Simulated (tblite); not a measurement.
Parent: `[CH:1]#[C:2][SiH2:3][NH:4][SiH3:5]` with C2–Si3–N4–Si5 -176°, C2H7NSi2.

The geometries are computed with GFN2-xTB (gas phase). One conformer each, not checked by frequencies here.

| coordinate of the parent | value |
| --- | --- |
| C1≡C2 | 1.202 Å |
| C2–Si3 | 1.852 Å |
| Si3–N4 | 1.735 Å |
| N4–Si5 | 1.730 Å |
| C1–C2–Si3 | 179.3° |
| C2–Si3–N4 | 105.0° |
| Si3–N4–Si5 | 128.4° |

Problem. How does the shared frame change in `[SiH3:1][NH:2][SiH2:3][CH:4]1[CH2:5][CH2:6][CH2:7]1` with Si1–N2–Si3–C4 -37°, N2–Si3–C4–C5 77°, Si3–C4–C5–C6 104°, C4–C5–C6–C7 12°, C5–C6–C7–C4 -12°, Si3–C4–C7–C6 -105°, C4H13NSi2? Atoms pair as Si3 = Si3, N4 = N2, Si5 = Si1 (parent first).

Solution. 
```csv
parent,relative,value in the relative,change
Si3–N4,Si3–N2,1.733 Å,-0.002
N4–Si5,N2–Si1,1.734 Å,+0.004
Si3–N4–Si5,Si3–N2–Si1,130.6°,+2.2
```

Of the parent's bonds, N4–Si5 changes most (+0.004 Å). Bonds of the relative outside the shared frame: Si3–C4 1.891, C4–C5 1.541, C5–C6 1.534, C6–C7 1.533, C4–C7 1.540 Å.

Problem. How does the shared frame change in `[SiH3:1][NH:2][SiH2:3][C:4]([Cl:5])([Cl:6])[Cl:7]` with Si1–N2–Si3–C4 175°, CH6Cl3NSi2? Atoms pair as C2 = C4, Si3 = Si3, N4 = N2, Si5 = Si1 (parent first).

Solution. 
| parent | relative | value in the relative | change |
| --- | --- | --- | --- |
| C2–Si3 | C4–Si3 | 1.937 Å | +0.085 |
| Si3–N4 | Si3–N2 | 1.711 Å | -0.024 |
| N4–Si5 | N2–Si1 | 1.747 Å | +0.017 |
| C2–Si3–N4 | C4–Si3–N2 | 104.5° | -0.5 |
| Si3–N4–Si5 | Si3–N2–Si1 | 127.4° | -1.0 |

Of the parent's bonds, C2–Si3 changes most (+0.085 Å). Bonds of the relative outside the shared frame: C4–Cl5 1.775, C4–Cl6 1.772, C4–Cl7 1.770 Å.

Problem. How does the shared frame change in `[CH3:1][O:2][SiH2:3][NH:4][SiH3:5]` with C1–O2–Si3–N4 -179°, O2–Si3–N4–Si5 -173°, CH9NOSi2? Atoms pair as Si3 = Si3, N4 = N4, Si5 = Si5 (parent first).

Solution. 
```json
{"parent": "Si3–N4", "relative": "Si3–N4", "value in the relative": "1.718 Å", "change": "-0.017"}
{"parent": "N4–Si5", "relative": "N4–Si5", "value in the relative": "1.724 Å", "change": "-0.006"}
{"parent": "Si3–N4–Si5", "relative": "Si3–N4–Si5", "value in the relative": "127.1°", "change": "-1.3"}
```

Of the parent's bonds, Si3–N4 changes most (-0.017 Å). Bonds of the relative outside the shared frame: C1–O2 1.391, O2–Si3 1.623 Å.

Problem. How does the shared frame change in `[NH2:1][CH2:2][SiH2:3][NH:4][SiH3:5]` with H–N1–C2–Si3 -62° and 180°, N1–C2–Si3–N4 -41°, C2–Si3–N4–Si5 -169°, CH10N2Si2? Atoms pair as C2 = C2, Si3 = Si3, N4 = N4, Si5 = Si5 (parent first).

Solution. 
| parent | relative | value in the relative | change |
| --- | --- | --- | --- |
| C2–Si3 | C2–Si3 | 1.906 Å | +0.054 |
| Si3–N4 | Si3–N4 | 1.724 Å | -0.011 |
| N4–Si5 | N4–Si5 | 1.730 Å | 0.000 |
| C2–Si3–N4 | C2–Si3–N4 | 105.7° | +0.7 |
| Si3–N4–Si5 | Si3–N4–Si5 | 130.1° | +1.7 |

Of the parent's bonds, C2–Si3 changes most (+0.054 Å). Bonds of the relative outside the shared frame: N1–C2 1.460 Å.

Problem. How does the shared frame change in `[SiH3:1][NH:2][SiH2:3][NH:4][SiH3:5]` with Si1–N2–Si3–N4 174°, N2–Si3–N4–Si5 174°, H10N2Si3? Atoms pair as Si3 = Si3, N4 = N2, Si5 = Si1 (parent first).

Solution. 
| parent | relative | value in the relative | change |
| --- | --- | --- | --- |
| Si3–N4 | Si3–N2 | 1.729 Å | -0.006 |
| N4–Si5 | N2–Si1 | 1.728 Å | -0.002 |
| Si3–N4–Si5 | Si3–N2–Si1 | 126.9° | -1.5 |

Of the parent's bonds, Si3–N4 changes most (-0.006 Å). Bonds of the relative outside the shared frame: Si3–N4 1.730, N4–Si5 1.728 Å.

Run times: 6 timed runs behind this (GFN2-xTB geometry optimisation; inputs of 12 to 20 atoms) took 0.5 to 1.4 s of wall time each (median 0.71 s), on one thread of various Arm Neoverse and Intel Xeon processors. The hosts were shared with other jobs, which can slow a run.
